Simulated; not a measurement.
Consider the hydrogen abstraction from the Sn–H bond: `C[O][SnH2][SH]` + `[SiH3]`• → `C[O][SnH][SH]`• + SiH₄.

Gas-phase electronic energies from the program, PBE0-D4/def2-TZVP geometries. CBS: MP2 limit from def2 TZ/QZ plus the TZ coupled-cluster correction, frozen cores. This one scheme is used for every species. Functionals use def2-TZVPP. B3LYP here is the variant with VWN-RPA as its local correlation; programs differ in this. No spin–orbit coupling; open shells (•) take unrestricted orbitals. Elements past krypton have def2 core potentials. For Sn outer-core shells are correlated without core-valence functions, which leaves a few kJ/mol of doubt a bond. One conformer a species, not always the lowest.

`C[O][SnH2][SH]`:

Cartesian coordinates in Å:
```
C -0.953 0.394 1.448
O -0.631 0.659 0.107
Sn 0.996 -0.127 -0.666
S 0.673 -0.079 -3.026
H -1.975 0.738 1.629
H -0.293 0.924 2.149
H -0.914 -0.677 1.693
H 1.083 -1.715 -0.038
H 2.339 0.860 -0.313
H -0.326 -0.977 -2.984
```

`[SiH3]`•:

Cartesian coordinates in Å:
```
Si -0.143 -0.266 0.151
H 0.397 0.621 1.215
H -1.196 0.422 -0.640
H 0.942 -0.777 -0.726
```

`C[O][SnH][SH]`•:

Cartesian coordinates in Å:
```
C 0.007 0.071 -1.593
O 0.325 0.427 -0.272
Sn 0.226 -0.891 1.199
S 0.175 0.581 3.111
H -0.176 0.989 -2.159
H 0.828 -0.467 -2.084
H -0.898 -0.548 -1.663
H -1.322 -1.686 1.044
H 0.835 1.524 2.416
```

SiH₄:

Cartesian coordinates in Å:
```
Si 0.000 0.000 0.000
H 0.518 1.320 -0.441
H -1.474 -0.036 -0.172
H 0.337 -0.211 1.430
H 0.619 -1.073 -0.818
```

```
             level  ΔE (kcal/mol)  difference from CCSD(T)/CBS
            PBE-D4          -23.4                         -3.6
         r2SCAN-D4          -22.0                         -2.2
          B3LYP-D4          -24.1                         -4.3
           ωB97X-V          -20.7                         -0.9
            B2PLYP          -22.5                         -2.7
               PBE          -23.5                         -3.7
              PBE0          -20.9                         -1.1
             B3LYP          -24.2                         -4.4
     HF/def2-TZVPP          -17.4                          2.4
    MP2/def2-TZVPP          -19.0                          0.8
SCS-MP2/def2-TZVPP          -19.6                          0.2
   CCSD/def2-TZVPP          -19.0                          0.8
CCSD(T)/def2-TZVPP          -19.3                          0.5
     HF/def2-QZVPP          -17.5                          2.3
    MP2/def2-QZVPP          -19.2                          0.6
      HF/CBS(def2)          -17.5                          2.3
       CCSD(T)/CBS          -19.8                            0
```

Largest T1 diagnostic among the species: 0.018.

From PBE to PBE0 (25 % exact exchange), in def2-TZVPP and without D4, ΔE moves by +2.6 kcal/mol. In def2-TZVPP, CCSD(T) changes the Hartree–Fock value by −1.9 kcal/mol (the triples alone add −0.4 kcal/mol) and MP2 changes it by −1.6 kcal/mol.

CCSD(T)/CBS has its own doubt, a few kJ/mol and more with outer-core shells, so smaller differences from it don't rank the levels.

Wall times of runs on species here (4 to 10 atoms): PBE-D4/def2-TZVPP single point (4 runs), 0.6 to 8 s each on 2 threads; CCSD(T)/def2-TZVPP single point (4 runs), 1 to 17 s each on 2 threads, plus one NVIDIA H100 GPU for 2 of the runs; B3LYP-D4/def2-TZVPP single point (4 runs), 0.65 to 11 s each on 2 threads; wB97X-V/def2-TZVPP single point (4 runs), 1.9 to 21 s each on 2 threads; PBE0-D4/def2-TZVP vibrational analysis (2 runs), 9 to 19 s each on 2 threads; PBE0-D4/def2-TZVP relaxation (4 runs), 2 to 57 s each on 2 threads, plus one NVIDIA H100 GPU for 2 of the runs. The processor was AMD EPYC 7R13 (where recorded). Some hosts and some GPUs were shared with other jobs. The program was a development build.
